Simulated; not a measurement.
Q: The mean radii <r> (bohr) of the occupied orbitals of an atom or ion are listed with their occupations. Method: scalar-relativistic Kohn-Sham, BLYP, spin-polarised, spherical densities, finite nucleus; Fermi nuclear charge, rms radius of each element as measured or else 0.836 A^(1/3) + 0.57 fm; computed with a radial shooting solver on a logarithmic mesh with Libxc functionals.

orbital  occ.      <r>
1s up       1  0.01480
1s down     1  0.01480
2s up       1  0.06220
2s down     1  0.06220
2p up       3  0.05716
2p down     3  0.05716
3s up       1   0.1591
3s down     1   0.1590
3p up       3   0.1615
3p down     3   0.1614
3d up       5   0.1462
3d down     5   0.1461
4s up       1   0.3231
4s down     1   0.3232
4p up       3   0.3370
4p down     3   0.3373
4d up       5   0.3356

Name the element and its charge. Open shells, if any, are filled with parallel spins first.

A: Z = 87, francium, charge +46: Fr46+ in [Kr] 4d5. The 1s radius gives Z: for a bare nucleus <r> = (2 gamma + 1)/(2Z) with gamma = sqrt(1 - (Z/c)^2), 0.01463 bohr for Z = 87, and screening makes it slightly larger (0.01480 here). The occupations add up to 41, and the charge is Z minus that.

The run behind this needed 0.2 s of wall time on one thread (processor not recorded).
